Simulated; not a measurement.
GeC₅. The state is a triplet with charge 0. Geometry PBE-D4/def2-SVP, that of the neutral singlet; atoms count from 1.

| atom | x (Å) | y (Å) | z (Å) |
| --- | --- | --- | --- |
| Ge1 | 3.2141 | -1.7184 | -0.6213 |
| C2 | -1.7720 | 0.9466 | 0.3505 |
| C3 | -0.6336 | 0.3458 | 0.1326 |
| C4 | -2.9234 | 1.5441 | 0.5461 |
| C5 | 0.4954 | -0.2580 | -0.0921 |
| C6 | 1.6195 | -0.8600 | -0.3158 |

The structure comes from a short search, and lower isomers may exist.

**Question.** Estimate the Mulliken populations from the PBE0/def2-TZVP orbitals of the program.

**Answer.** 
| atom | charge (e) | spin (α − β) |
| --- | --- | --- |
| Ge1 | 0.26 | 0.70 |
| C2 | 0.16 | 0.00 |
| C3 | -0.04 | 0.33 |
| C4 | -0.31 | 0.67 |
| C5 | -0.20 | 0.05 |
| C6 | 0.13 | 0.25 |
Mulliken values and Mayer orders depend strongly on the basis.

**Question.** Where does the spin sit?

**Answer.** Summed by element: Ge 0.70, C 1.30, of 2 unpaired in all. Largest on single atoms: Ge1 0.70, C4 0.67, C3 0.33.

**Question.** And the Mayer bond orders between bonded heavy atoms (over 0.3)?

**Answer.** Ge1–C6 1.24 (1.84 Å); C2–C3 2.02 (1.31 Å); C2–C4 1.32 (1.31 Å); C3–C5 1.89 (1.30 Å); C5–C6 2.39 (1.29 Å).
